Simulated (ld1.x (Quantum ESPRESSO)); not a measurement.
**Scattering properties, PAW potential for Ra**

| Property | Result |
| --- | --- |
| Element | radium (Ra) |
| Generator | ld1.x (Quantum ESPRESSO) 7.5 |
| Type | PAW |
| Functional | Wu–Cohen |
| Relativity | scalar-relativistic |
| Frozen core | [Xe] 4f14 5d10 |
| Valence charge | 10 |
| Reference configuration | 6s2 6p6 6d0 7s2 7p0 |
| Partial waves | 6s (bound): rcut 2.15, rcutus 2.85 bohr; 7s (bound): rcut 2.15, rcutus 2.85 bohr; 6p (bound): rcut 3.55, rcutus 3.95 bohr; 7p (bound, empty): rcut 3.55, rcutus 3.95 bohr; 6d (bound, empty): rcut 2.60, rcutus 3.45 bohr; 6d channel at 0.85 Ry: rcut 2.60, rcutus 3.45 bohr |
| Local potential | all-electron potential smoothed inside 3.30 bohr (lloc = -1) |
| Core correction | Bessel-smoothed model core, default radius (core density twice the valence density) |
| Augmentation charge | BG, radius 2.35 bohr |

The phase is arctan(r·u′/u) with u = r·R(r), unwrapped; energies in Ry, scanned from -5 to 5 Ry. A pole is an energy at which the radial function vanishes at the test radius. The pseudo phase is shifted by a multiple of π to meet the all-electron one at the reference energy, and phase errors are pseudo minus all-electron; the curves can meet again beyond the range given. Levels narrower than the energy grid can be missing from the lists of poles. n/a: not evaluated, since a narrow level or a reset projector energy made the automatic matching unsafe.

**Question.** For each channel, where are the poles, and over which energies does the pseudopotential scatter like the atom?

**Answer.**

```csv
channel,radius (bohr),reference energy (Ry),"poles, all-electron","poles, pseudo",unbroken range about the reference energy with phases within 0.05 rad,phase error 1 Ry above the reference energy (rad)
s,4.28,-0.24,"0.65, 4.29","0.65, 4.45",n/a,n/a
p,4.28,-0.07,"-1.18, 1.52","-1.18, -0.88, 1.21",-0.7 to 0.2,-0.070
d,4.28,-0.10,"0.29, 3.00","0.29, 3.10",below 4.0,-0.000
```

The ghost test of this file was not conclusive. Its overlap operator is not positive definite in a basis up to 400 Ry (lowest eigenvalue p -0.59), so the file is unfit for use: the generalised eigenproblem breaks down once the basis is large enough, and its test numbers describe a broken file.

Phases in the p channel:

| E (Ry) | all-electron | pseudo |
| --- | --- | --- |
| -5.00 | 1.462 | 4.605 |
| -4.74 | 1.459 | 4.602 |
| -4.48 | 1.455 | 4.598 |
| -4.22 | 1.452 | 4.595 |
| -3.96 | 1.447 | 4.590 |
| -3.70 | 1.442 | 4.586 |
| -3.44 | 1.437 | 4.581 |
| -3.18 | 1.431 | 4.575 |
| -2.92 | 1.423 | 4.569 |
| -2.66 | 1.415 | 4.561 |
| -2.40 | 1.404 | 4.551 |
| -2.14 | 1.390 | 4.539 |
| -1.88 | 1.371 | 4.523 |
| -1.62 | 1.338 | 4.496 |
| -1.36 | 1.211 | 4.389 |
| -1.10 | -1.692 | 1.477 |
| -0.84 | -1.795 | -2.121 |
| -0.58 | -1.864 | -1.891 |
| -0.32 | -1.965 | -1.973 |
| -0.06 | -2.183 | -2.183 |
| 0.20 | -2.891 | -2.963 |
| 0.46 | -4.044 | -4.174 |
| 0.72 | -4.434 | -4.518 |
| 0.98 | -4.579 | -4.647 |
| 1.24 | -4.657 | -4.719 |
| 1.50 | -4.709 | -4.772 |
| 1.76 | -4.751 | -4.819 |
| 2.02 | -4.792 | -4.869 |
| 2.28 | -4.838 | -4.932 |
| 2.54 | -4.901 | -5.025 |
| 2.80 | -5.012 | -5.196 |
| 3.06 | -5.298 | -5.603 |
| 3.32 | -6.454 | -6.542 |
| 3.58 | -7.379 | -7.219 |
| 3.84 | -7.607 | -7.474 |
| 4.10 | -7.700 | -7.593 |
| 4.36 | -7.752 | -7.661 |
| 4.62 | -7.786 | -7.705 |
| 4.88 | -7.812 | -7.737 |

Time and hardware: the calculation behind this took 2.7 s (wall time) on one thread (processor not recorded).
